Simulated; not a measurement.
Born–Oppenheimer molecular dynamics of CH6AlF3 (11 atoms, charge 0, multiplicity 1). It starts from a rough guess of a transition structure, not a stationary point.

The calculation used an electronic-structure code, UKS PBE0-D4/6-31G.

- ensemble: NVE (velocity Verlet)
- time step: 0.5 fs
- steps asked: 150
- starting velocities drawn for: 1000 K
- seed: 65036

Frames 5 fs apart, positions in Å.

Velocities at 5 fs (Å/ps):

```
Al 5.58 3.55 4.86
H -29.04 14.46 -8.06
C 4.88 0.23 2.29
F 7.75 -1.36 -0.61
H -6.35 -14.27 -5.89
F -11.57 -2.67 -1.04
H -13.01 -12.32 -31.70
F -6.84 2.21 -4.22
H 23.16 -4.30 14.07
H 10.39 -51.49 -22.62
H 8.13 4.48 7.30
```

```xyz
11
Properties=species:S:1:pos:R:3 time_fs=5 energy_less_start_eV=0.424 T=637
Al -0.518 0.232 0.219
H 0.223 -1.364 1.001
C -1.112 0.111 -1.691
F -1.161 0.689 1.553
H 1.855 0.572 1.263
F 1.295 1.134 0.440
H 1.060 -1.233 1.298
F 1.969 -0.484 1.953
H -2.110 0.580 -1.754
H -1.030 -0.921 -2.121
H -0.437 0.684 -2.344
11
Properties=species:S:1:pos:R:3 time_fs=10 energy_less_start_eV=-0.308 T=1265
Al -0.471 0.243 0.219
H 0.126 -1.328 0.888
C -1.073 0.095 -1.680
F -1.142 0.694 1.582
H 1.820 0.358 1.311
F 1.230 1.117 0.433
H 0.910 -1.221 1.180
F 1.937 -0.468 1.927
H -2.071 0.530 -1.722
H -1.053 -0.947 -2.105
H -0.400 0.721 -2.279
11
Properties=species:S:1:pos:R:3 time_fs=15 energy_less_start_eV=-0.799 T=1683
Al -0.397 0.254 0.185
H 0.082 -1.450 0.675
C -1.026 0.081 -1.652
F -1.151 0.715 1.655
H 1.833 0.319 1.311
F 1.146 1.091 0.417
H 0.650 -1.163 1.126
F 1.912 -0.462 1.909
H -2.073 0.450 -1.738
H -1.122 -0.924 -2.043
H -0.371 0.747 -2.215
11
Properties=species:S:1:pos:R:3 time_fs=20 energy_less_start_eV=-0.160 T=1139
Al -0.327 0.273 0.151
H 0.047 -1.626 0.489
C -0.993 0.075 -1.610
F -1.167 0.734 1.726
H 1.902 0.440 1.306
F 1.064 1.068 0.392
H 0.430 -1.247 1.067
F 1.892 -0.467 1.900
H -2.009 0.427 -1.728
H -1.055 -1.002 -2.039
H -0.348 0.710 -2.246
11
Properties=species:S:1:pos:R:3 time_fs=25 energy_less_start_eV=0.218 T=810
Al -0.297 0.291 0.138
H 0.034 -1.780 0.329
C -0.968 0.054 -1.586
F -1.175 0.742 1.768
H 1.990 0.355 1.517
F 1.026 1.071 0.363
H 0.279 -1.492 1.038
F 1.874 -0.466 1.885
H -1.997 0.470 -1.686
H -0.876 -0.920 -1.960
H -0.356 0.606 -2.304
11
Properties=species:S:1:pos:R:3 time_fs=30 energy_less_start_eV=-0.002 T=1006
Al -0.321 0.301 0.153
H 0.006 -1.921 0.270
C -0.950 0.047 -1.584
F -1.171 0.736 1.775
H 2.058 0.503 1.585
F 1.058 1.115 0.339
H 0.170 -1.829 0.939
F 1.859 -0.482 1.882
H -1.959 0.414 -1.652
H -0.817 -1.081 -1.928
H -0.341 0.587 -2.327
11
Properties=species:S:1:pos:R:3 time_fs=35 energy_less_start_eV=-0.680 T=1582
Al -0.375 0.310 0.200
H -0.064 -2.075 0.140
C -0.927 0.009 -1.609
F -1.156 0.717 1.748
H 2.011 0.419 1.688
F 1.133 1.184 0.315
H 0.107 -2.174 0.925
F 1.848 -0.490 1.878
H -2.013 0.289 -1.689
H -0.920 -0.991 -1.812
H -0.326 0.612 -2.285
11
Properties=species:S:1:pos:R:3 time_fs=40 energy_less_start_eV=-0.444 T=1382
Al -0.425 0.332 0.264
H -0.130 -2.232 0.122
C -0.932 -0.015 -1.623
F -1.139 0.688 1.702
H 1.951 0.484 1.651
F 1.211 1.254 0.291
H 0.038 -2.513 0.811
F 1.834 -0.509 1.880
H -1.974 0.196 -1.766
H -0.943 -1.189 -1.856
H -0.299 0.613 -2.262
11
Properties=species:S:1:pos:R:3 time_fs=45 energy_less_start_eV=-0.083 T=1072
Al -0.445 0.363 0.310
H -0.199 -2.425 0.125
C -0.948 -0.074 -1.620
F -1.135 0.660 1.676
H 1.823 0.382 1.497
F 1.267 1.313 0.270
H -0.030 -2.807 0.684
F 1.820 -0.521 1.882
H -2.011 0.230 -1.860
H -0.805 -1.041 -1.898
H -0.276 0.519 -2.250
11
Properties=species:S:1:pos:R:3 time_fs=50 energy_less_start_eV=0.138 T=886
Al -0.421 0.397 0.306
H -0.295 -2.570 0.077
C -0.973 -0.106 -1.596
F -1.163 0.642 1.702
H 1.787 0.399 1.274
F 1.295 1.353 0.256
H -0.074 -3.139 0.612
F 1.798 -0.535 1.881
H -1.932 0.228 -1.896
H -0.653 -1.198 -1.960
H -0.248 0.469 -2.201
11
Properties=species:S:1:pos:R:3 time_fs=55 energy_less_start_eV=-0.375 T=1324
Al -0.367 0.434 0.266
H -0.373 -2.785 0.103
C -0.955 -0.151 -1.567
F -1.211 0.628 1.763
H 1.886 0.105 1.242
F 1.295 1.372 0.249
H -0.141 -3.393 0.469
F 1.767 -0.526 1.863
H -1.993 0.152 -1.907
H -0.741 -1.112 -1.820
H -0.238 0.494 -2.118
11
Properties=species:S:1:pos:R:3 time_fs=60 energy_less_start_eV=-0.134 T=1120
Al -0.301 0.478 0.226
H -0.449 -3.011 0.111
C -0.932 -0.155 -1.525
F -1.256 0.615 1.815
H 2.098 0.157 1.068
F 1.269 1.371 0.244
H -0.209 -3.628 0.344
F 1.730 -0.530 1.847
H -1.942 0.015 -1.785
H -0.809 -1.321 -1.701
H -0.273 0.482 -2.109
```

Of the whole run (75 fs, mean temperature of the second half 1207 K): The conserved energy stayed within 0.77 meV per atom of its start (net change -0.47 meV per atom), so the integration is sound. A run of 0.075 ps of so small a system gives no equilibrium averages. The orbitals were unrestricted but ended closed-shell. Limits of this set-up: no polarisation functions.

Time of the run: 11 min on 1 thread of Arm Neoverse V1 (shared host), peak memory 0.19 GiB.
